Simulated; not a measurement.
Values are calculated unless marked as measured or tabulated.
Fr+, 86 electrons, occupied as [Rn]. Code: a radial shooting solver on a logarithmic mesh with Libxc functionals. Model: scalar-relativistic Kohn-Sham, Slater X-alpha with alpha = 0.75, spin-polarised, spherical densities, finite nucleus; Fermi nuclear charge, rms radius 5.6951 fm.

Unscreened Slater integrals over Kohn-Sham orbitals (eV). They are taken over the spin-up orbitals.

\begin{tabular}{lr}
integral & value \\ \hline
F0(6p,6p) & 11.057 \\
F2(6p,6p) & 5.9968 \\
F0(6p,6s) & 12.218 \\
G1(6p,6s) & 7.5220 \\
F0(6p,5d) & 13.629 \\
F2(6p,5d) & 4.3424 \\
G1(6p,5d) & 1.4027 \\
G3(6p,5d) & 1.2785 \\
F0(6p,5p) & 13.939 \\
F2(6p,5p) & 3.5557 \\
G0(6p,5p) & 0.59721 \\
G2(6p,5p) & 0.81589 \\
F0(6s,6s) & 14.011 \\
F0(6s,5d) & 16.577 \\
G2(6s,5d) & 3.0523 \\
F0(6s,5p) & 17.125 \\
G1(6s,5p) & 1.4116 \\
F0(5d,5d) & 23.813 \\
F2(5d,5d) & 12.587 \\
F4(5d,5d) & 8.5124 \\
F0(5d,5p) & 25.952 \\
F2(5d,5p) & 13.427 \\
G1(5d,5p) & 16.620 \\
G3(5d,5p) & 10.432 \\
F0(5p,5p) & 28.934 \\
F2(5p,5p) & 15.619 \\
\end{tabular}

Time and hardware: the run behind this took 0.62 s of wall time on one thread (processor not recorded).
